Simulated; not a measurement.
Spin polarisation of the 7p3 shell in Mc. Start: [Rn] 5f14 6d10 7s2 7p(up 1.5, down 1.5); electrons of 7p are moved from spin down to spin up, other shells keep equal spins. Method: scalar-relativistic Kohn-Sham, SCAN, spin-polarised, spherical densities, finite nucleus; meta-GGA in the generalised Kohn-Sham scheme; Fermi nuclear charge, rms radius of each element as measured or else 0.836 A^(1/3) + 0.57 fm; computed with a radial shooting solver on a logarithmic mesh with Libxc functionals.

| moment (Bohr magnetons) | E - E(0) (eV) | e(7p up) (eV) | e(7p down) (eV) | 7s down minus up (eV) | 6d down minus up (eV) |
|---|---|---|---|---|---|
| 0 | 0.000 | -4.490 | -4.490 | 0.000 | 0.000 |
| 0.75 | -0.039 | -4.543 | -4.301 | -0.017 | 0.003 |
| 1.5 | -0.227 | -4.687 | -3.893 | 0.208 | -0.016 |
| 2.25 | -0.685 | -5.016 | -3.324 | 0.656 | -0.064 |

At moment 2.25 the spin-polarisation energy is -0.685 eV and the 7p exchange splitting 1.692 eV, that is 0.752 eV per Bohr magneton; E = -I m^2/4 would give I = 0.541 eV.

Timing: 5 timed runs behind this needed 0.41 to 0.82 s of wall time each (median 0.43 s), on one thread (processor not recorded).
